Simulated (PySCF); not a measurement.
Intended: HCdFS (SMILES [F][Cd][SH]), singlet, at a GFN2-xTB geometry (such geometries of metal compounds can be far from the true shape) (core potentials on Cd), PySCF with B3LYP/def2-SVP, IEF-PCM(water).

The PySCF input:
```python
from pyscf import gto, scf, dft, solvent

mol = gto.Mole()
mol.atom = '''
    Cd    0.27237785   -0.13884116    0.38956985
    F    -0.36381088   -1.97634073    0.10467599
    S    -0.61002898    1.37195062   -1.17925333
    H    -0.03937530    2.50023252   -0.77338336
'''
mol.basis = 'def2-svp'
mol.ecp = {'Cd': 'def2-svp'}
mol.verbose = 4
mol.build()

mf = dft.RKS(mol)
mf.xc = 'b3lyp'
mf = mf.PCM()
mf.with_solvent.method = 'IEF-PCM'
mf.with_solvent.eps = 'water'
mf.kernel()
```

Output, abridged:

```
level_shift factor = 0
DIIS = <class 'pyscf.scf.diis.CDIIS'>
diis_start_cycle = 1
diis_space = 8
diis_damp = 0
SCF conv_tol = 1e-09
SCF conv_tol_grad = None
SCF max_cycles = 50
direct_scf = True
direct_scf_tol = 1e-13
XC library pyscf.dft.libxc version 7.1.2
    S. Lehtola, C. Steigemann, M. J. T. Oliveira, and M. A. L. Marques,  SoftwareX 7, 1–5 (2018)
XC functionals = b3lyp
    P. J. Stephens, F. J. Devlin, C. F. Chabalowski, and M. J. Frisch,  J. Phys. Chem. 98, 11623 (1994)
radial grids:
    Treutler-Ahlrichs [JCP 102, 346 (1995); DOI:10.1063/1.469408] (M4) radial grids

becke partition: Becke, JCP 88, 2547 (1988); DOI:10.1063/1.454033
pruning grids: <function nwchem_prune>
grids dens level: 3
symmetrized grids: False
atomic radii adjust function: <function treutler_atomic_radii_adjust>
small_rho_cutoff = 0
******** <class 'pyscf.solvent.pcm.PCM'> (In testing) ********

WARN: PCM is an experimental feature. It is still in testing.
Features and APIs may be changed in the future.

lebedev_order = 29 (302 grids per sphere)
eps = water
frozen = False
Set gradient conv threshold to 3.16228e-05
Initial guess from minao.
tot grids = 65344
Traceback (most recent call last):
  File "input.py", line 20, in <module>
  File "<string>", line 2, in kernel
  File "site-packages/pyscf/scf/hf.py", line 2099, in scf
  File "site-packages/pyscf/scf/hf.py", line 132, in kernel
  File "site-packages/pyscf/solvent/_attach_solvent.py", line 88, in get_veff
  File "site-packages/pyscf/solvent/ddcosmo.py", line 764, in kernel
  File "site-packages/pyscf/solvent/pcm.py", line 470, in _get_vind
  File "site-packages/pyscf/solvent/pcm.py", line 433, in build
TypeError: unsupported operand type(s) for -: 'str' and 'float'
```

Problem. Why isn't this the intended calculation, and what should change?

Solution. Eps was given the solvent's name. The program stops before any SCF cycle: `TypeError: unsupported operand type(s) for -: 'str' and 'float'`. Mend: 78.3553.
```diff
 mf.with_solvent.method = 'IEF-PCM'
-mf.with_solvent.eps = 'water'
+mf.with_solvent.eps = 78.3553
 mf.kernel()
```
The mended run converges to -666.27228 Eh.
